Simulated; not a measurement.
`OBC(F)Cl` and `FBC(F)Cl` differ in one atom or group.

PBE0-D4/def2-TZVP geometries, multiplicity 1. Each molecule was computed in one conformer, which needn't be the lowest.

| property | `OBC(F)Cl` |
| --- | --- |
| zero-point energy (PBE0-D4/def2-TZVP) / kJ/mol | 129.2 |
| HOMO–LUMO gap (PBE0/def2-TZVPP) / eV | 7.64 |
| HOMO energy (ωB97M-V/def2-TZVPP) / eV | -10.84 |
| ideal-gas entropy at 298 K and 1 bar (rigid rotor, harmonic PBE0-D4/def2-TZVP) / J/(mol·K) | 319 |
| LUMO energy (ωB97M-V/def2-TZVPP) / eV | 1.13 |
| size of the dipole moment (B3LYP/def2-TZVPP) / D | 1.18 |

(1) Give the same properties after the change, and the shifts. (An estimate is asked.)

Results:

(1) Computed: 
```json
{"property": "zero-point energy (PBE0-D4/def2-TZVP) / kJ/mol", "`FBC(F)Cl`": "95.0", "shift": "-34.2"}
{"property": "HOMO–LUMO gap (PBE0/def2-TZVPP) / eV", "`FBC(F)Cl`": "7.42", "shift": "-0.22"}
{"property": "HOMO energy (ωB97M-V/def2-TZVPP) / eV", "`FBC(F)Cl`": "-11.09", "shift": "-0.25"}
{"property": "ideal-gas entropy at 298 K and 1 bar (rigid rotor, harmonic PBE0-D4/def2-TZVP) / J/(mol·K)", "`FBC(F)Cl`": "319", "shift": "0"}
{"property": "LUMO energy (ωB97M-V/def2-TZVPP) / eV", "`FBC(F)Cl`": "0.66", "shift": "-0.47"}
{"property": "size of the dipole moment (B3LYP/def2-TZVPP) / D", "`FBC(F)Cl`": "0.89", "shift": "-0.29"}
```

With PBE0 the HOMO falls by 0.27 eV and the LUMO falls by 0.48 eV, so the gap narrows by about 0.21 eV. PBE moves the HOMO by -0.25 eV and ωB97M-V by -0.25 eV. The zero-point energy changes by -34.2 kJ/mol with -3 modes. Dipoles are sizes alone; their direction can turn.

B3LYP here is the variant with VWN-RPA as its local correlation; programs differ in this.

Positive LUMOs are unbound, so they and the gaps depend on the basis.

Wall-clock times of runs on species here (7 to 8 atoms): PBE0-D4/def2-TZVPP single point (2 runs), 3 to 3.6 s each; B97M-V/def2-TZVPP single point (2 runs), 11 to 12 s each; wB97M-V/def2-TZVPP single point (2 runs), 11 to 14 s each; PBE0-D4/def2-TZVP relaxation (2 runs), 39 to 43 s each; PBE0-D4/def2-TZVP vibrational analysis (2 runs), 1.9 to 2.3 min each. They ran on 2 threads of Arm Neoverse V1. The hosts were shared with other jobs. The program was a development build.
